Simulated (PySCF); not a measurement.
## Pa⁸⁴⁺: ionisation energy

Pa⁸⁴⁺ [He] 2s2 2p3 (4S) → Pa⁸⁵⁺ [He] 2s2 2p2 (3P), as a difference of total energies. Computed with PySCF 2.14 in an uncontracted even-tempered set (18 s from 73 bohr⁻², ratio 2.2; 13 p from 95 bohr⁻², ratio 2.2; 5 d from 350 bohr⁻², ratio 2.4; 5 f from 520 bohr⁻², ratio 2.4; 4 g from 780 bohr⁻², ratio 2.4), with scalar relativity by spin-free X2C-1e. Correlated levels: nothing frozen; virtual orbitals above 40 to 60 times the deepest correlated orbital energy dropped. The calculations carry no spin-orbit coupling.

```json
{"method": "UHF", "ionisation energy (eV)": "27179.4"}
{"method": "LDA", "ionisation energy (eV)": "27167.6"}
{"method": "PBE", "ionisation energy (eV)": "27171.5"}
{"method": "PBE0", "ionisation energy (eV)": "27173.8"}
{"method": "r2SCAN", "ionisation energy (eV)": "27180.3"}
{"method": "PW91", "ionisation energy (eV)": "27173.8"}
{"method": "r2SCAN0", "ionisation energy (eV)": "27180.4"}
{"method": "MP2 (all electrons)", "ionisation energy (eV)": "27180.0"}
{"method": "SCS-MP2 (all electrons)", "ionisation energy (eV)": "27179.5"}
```

Spin-orbit coupling is strong in these open shells (close to jj coupling). The scalar numbers leave it out and a first-order estimate fails, so it can dominate the gap to the real levels.

For this ion Breit and QED terms and the two-electron picture change, all absent here, outweigh the differences among the correlated methods.

For comparison: 25970 ± 200 eV (theoretical estimate listed by NIST; NIST Atomic Spectra Database, ionization energies).
